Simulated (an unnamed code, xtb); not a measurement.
**C6H4F2: 3 structures ranked**

3 gas-phase structures of C6H4F2, from a drawn sample of its isomers (lower ones may exist). Each was relaxed with GFN2-xTB:

A. `Fc1cccc(F)c1`, a singlet
B. `Fc1ccccc1F`, a singlet
C. `Fc1ccc(F)cc1`, a singlet

Q: Which do you expect lowest at r2SCAN-D4/def2-SVP//GFN2-xTB, and how would the others follow?

A: Calculated order at r2SCAN-D4/def2-SVP//GFN2-xTB: A (0.0), C (0.9), B (4.3) kcal/mol. Less than 1 kcal/mol parts A and C, so the order within that pair means little.

Energies above the lowest of each column, in kcal/mol; the last columns are at r2SCAN-D4/def2-SVP geometries:

| structure | GFN2-xTB | HF/STO-3G | r2SCAN-D4/def2-SVP//GFN2-xTB | r2SCAN-D4/def2-SVP | CCSD(T)/def2-SVP + ΔMP2/def2-TZVPP |
| --- | --- | --- | --- | --- | --- |
| A | 0.0 | 0.0 | 0.0 | 0.0 | 0.0 |
| C | 0.1 | 0.8 | 0.9 | 0.9 | 0.6 |
| B | 4.1 | 2.7 | 4.3 | 4.1 | 3.6 |

Every level run on A puts it lowest or level with the lowest. ΔMP2 is the change of the MP2 energy from the smaller to the larger basis.

Programs: unnamed code, xtb 6.7.1.

Wall-clock times with 12 atoms in the input: unnamed code (15 runs), 1 to 68 s each. They ran on 2 threads of Intel Xeon at 2.5 GHz (Skylake/Cascade Lake). The times give a sense of scale. The hosts were shared with other jobs. The unnamed code was a development build.
